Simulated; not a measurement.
Consider the formal exchange of groups at the Si–C bond: `CBC[SiH2]C` + `CCCl` → `C[SiH2]CCCl` + `CBC`.

Computed with an electronic-structure code on PBE0-D4/def2-TZVP structures; ΔE is electronic, products minus reactants. CCSD(T)/CBS adds triple-zeta CCSD(T) − MP2 to the extrapolated MP2 energy (def2 sets, frozen cores). Functionals use def2-TZVPP. B3LYP here is the variant with VWN-RPA as its local correlation; programs differ in this. Each species was taken in one conformer, which may not be the lowest.

```csv
level,ΔE (eV)
PBE-D4,0.23
PBE0-D4,0.24
B3LYP-D4,0.22
B2PLYP,0.23
PBE,0.23
r2SCAN,0.24
HF/def2-QZVPP,0.22
HF/CBS(def2),0.22
```

Problem. What does CCSD(T)/CBS give? (Estimate.)

Solution. The calculation gave: +0.24 eV. The listed levels differ from it by -0.01, 0.00, -0.02, -0.01, -0.01, 0.00, -0.02, -0.02 eV.

Largest T1 diagnostic among the species: 0.010.

CCSD(T)/CBS has its own doubt, a few kJ/mol and more with outer-core shells, so smaller differences from it don't rank the levels.

Wall-clock times of runs on species here: CCSD(T)/def2-TZVPP single point (4 runs), 26 s to 11 min each. They ran on 2 to 4 threads of various AMD EPYC and Arm Neoverse processors (where recorded). Some shared hosts; development build.
